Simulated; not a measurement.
## One elementary step

Start structure (ZnH$_{4}$OF$_{2}$, singlet), relaxed at PBE0-D4/def2-TZVP:

Zn1  (0.389, -0.928, 0.391)
H2  (1.265, -0.539, -0.830)
O3  (-0.275, -1.792, 1.794)
H4  (-0.638, 1.400, -0.534)
F5  (-1.017, 0.967, 0.220)
H6  (0.875, 0.722, -1.502)
F7  (0.433, 1.534, -1.740)
H8  (-1.031, -1.365, 2.201)
(Å)

The step: ZnH₂O ([OH][ZnH]) + HF + HF → ZnHOF ([OH][Zn][F]) + HF + H₂; bonds formed: Zn1–F5, H2–H6, H4–F7; bonds broken: Zn1–H2, H4–F5, H6–F7. Computed with an electronic-structure code (basis: def2-TZVPP and def2-QZVPP); correlated methods freeze the cores. The 3s and 3p shells of Cu and Zn are frozen; filled d shells are correlated. Extrapolation: Hartree–Fock as exp(−7.88 √X), correlation as X^−2.97. Energies below are by CCSD(T) at an estimated basis limit (MP2 extrapolated from triple and quadruple zeta, plus CCSD(T) − MP2 in triple zeta).

Question: What are the electronic barrier and the energy of the step, from the start structure to the end structure? (To be estimated.)

Answer: By the calculation: Barrier 0.483 eV; step energy -0.358 eV (downhill); reverse barrier, their difference, 0.840 eV. Barrier and step energy count from the start structure, the reverse barrier from the end structure.

The saddle point: One imaginary mode of 897i cm⁻¹.
| pair | start (Å) | saddle (Å) | end (Å) |
| --- | --- | --- | --- |
| Zn1–F5 | 2.37 | 1.98 | 1.77 |
| H2–H6 | 1.48 | 0.95 | 0.76 |
| H4–F7 | 1.62 | 1.15 | 0.94 |
| Zn1–H2 | 1.55 | 1.70 | 2.28 |
| H4–F5 | 0.95 | 1.13 | 1.59 |
| H6–F7 | 0.95 | 1.25 | 2.33 |

Zero-point energy (harmonic, PBE0-D4): ZPE is 1.203 eV at the start and 1.091 eV at the saddle, so the barrier goes from 0.483 to 0.370 eV.

No T1 diagnostic of these runs exceeds 0.016.

Labels in which every atom is bracketed show which atoms are joined, not bond orders.

For scale, one of the runs: CCSD(T)/def2-TZVPP, 213 basis functions, launched by `dft run in.yaml --threads 8 --pin off --events-out ev --progress --plain --max-ram 19148MiB`. The run took 54 s on 8 CPU threads of an Arm Neoverse V1 (shared host), with 3.3 GiB of host memory at its peak.
